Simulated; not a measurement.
Reaction (ligand exchange at the Si–S bond): `CS[Si]SC` + `O[SiH3]` → `CS[Si]O[SiH3]` + CH₃SH

Computed with an electronic-structure code on PBE0-D4/def2-TZVP structures; ΔE is electronic, products minus reactants. CBS: MP2 limit from def2 TZ/QZ plus the TZ coupled-cluster correction, frozen cores. This one scheme is used for every species. DFT in def2-TZVPP. One conformer a species, not always the lowest.

```
             level  ΔE (kcal/mol)  difference from CCSD(T)/CBS
       LDA (SPW92)          -10.8                          2.9
            PBE-D4          -10.2                          3.5
         r2SCAN-D4          -12.6                          1.1
            B97M-V          -14.0                         -0.3
        r2SCAN0-D4          -13.5                          0.2
          BHLYP-D4          -16.7                         -3.0
            r2SCAN          -12.8                          0.9
              PBE0          -12.7                          1.0
           r2SCAN0          -13.7                          0.0
             BHLYP          -18.0                         -4.3
         CAM-B3LYP          -18.0                         -4.3
  CCSD(T)/def2-SVP          -16.8                         -3.1
     HF/def2-TZVPP          -21.1                         -7.4
CCSD(T)/def2-TZVPP          -14.8                         -1.1
    MP2/def2-QZVPP          -13.2                          0.5
    CCSD/CBS(def2)          -15.3                         -1.6
       CCSD(T)/CBS          -13.7                            0
```

Largest T1 diagnostic among the species: 0.015.

In def2-TZVPP, CCSD(T) changes the Hartree–Fock value by +6.3 kcal/mol (the triples alone add +1.6 kcal/mol) and MP2 changes it by +7.4 kcal/mol. From r2SCAN to r2SCAN0 (25 % exact exchange), in def2-TZVPP and without D4, ΔE moves by −1.0 kcal/mol. At CCSD(T), def2-SVP lies −3.1 kcal/mol from the extrapolated value and def2-TZVPP −1.1 kcal/mol.

CCSD(T)/CBS has its own doubt, a few kJ/mol and more with outer-core shells, so smaller differences from it don't rank the levels.

Wall-clock times of runs on species here (6 to 11 atoms): PBE-D4/def2-TZVPP single point (4 runs), 0.4 to 2.8 s each on 2 to 4 threads; BHLYP-D4/def2-TZVPP single point (4 runs), 0.4 to 3.3 s each on 2 to 4 threads; r2SCAN-D4/def2-TZVPP single point (4 runs), 0.65 to 4.4 s each on 2 to 4 threads; CCSD(T)/def2-QZVPP single point, 14 s on 4 threads; MP2/def2-QZVPP single point (3 runs), 4.3 to 29 s each on 2 to 4 threads; CCSD(T)/def2-TZVPP single point (4 runs), 1.4 s to 1.7 min each on 2 to 4 threads. They ran on Intel Xeon 6975P-C or Intel Xeon Platinum 8488C (where recorded). Some hosts were shared, so the times are rough. The program was a development build.
